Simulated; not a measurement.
Results of a calculation; reference values are marked as such.
Q: The mean radii <r> (bohr) of the occupied orbitals of an atom or ion are listed with their occupations. Code: a radial shooting solver on a logarithmic mesh with Libxc functionals. Model: scalar-relativistic Kohn-Sham, SCAN, spin-polarised, spherical densities, finite nucleus; meta-GGA in the generalised Kohn-Sham scheme; Fermi nuclear charge, rms radius of each element as measured or else 0.836 A^(1/3) + 0.57 fm.

| orbital | occ. | <r> |
|---|---|---|
| 1s up | 1 | 0.01260 |
| 1s down | 1 | 0.01260 |
| 2s up | 1 | 0.05270 |
| 2s down | 1 | 0.05270 |
| 2p up | 3 | 0.04983 |
| 2p down | 3 | 0.04983 |
| 3s up | 1 | 0.1339 |
| 3s down | 1 | 0.1339 |
| 3p up | 3 | 0.1382 |
| 3p down | 3 | 0.1381 |
| 3d up | 5 | 0.1253 |
| 3d down | 5 | 0.1252 |
| 4s up | 1 | 0.2627 |

Name the element and its charge. Open shells, if any, are filled with parallel spins first.

A: Z = 97, berkelium, charge +68: Bk68+ in [Ar] 3d10 4s1. The 1s radius gives Z: for a bare nucleus <r> = (2 gamma + 1)/(2Z) with gamma = sqrt(1 - (Z/c)^2), 0.01244 bohr for Z = 97, and screening makes it slightly larger (0.01260 here). The occupations add up to 29, and the charge is Z minus that.

Timing: the run behind this took 0.26 s of wall time on one thread (processor not recorded).
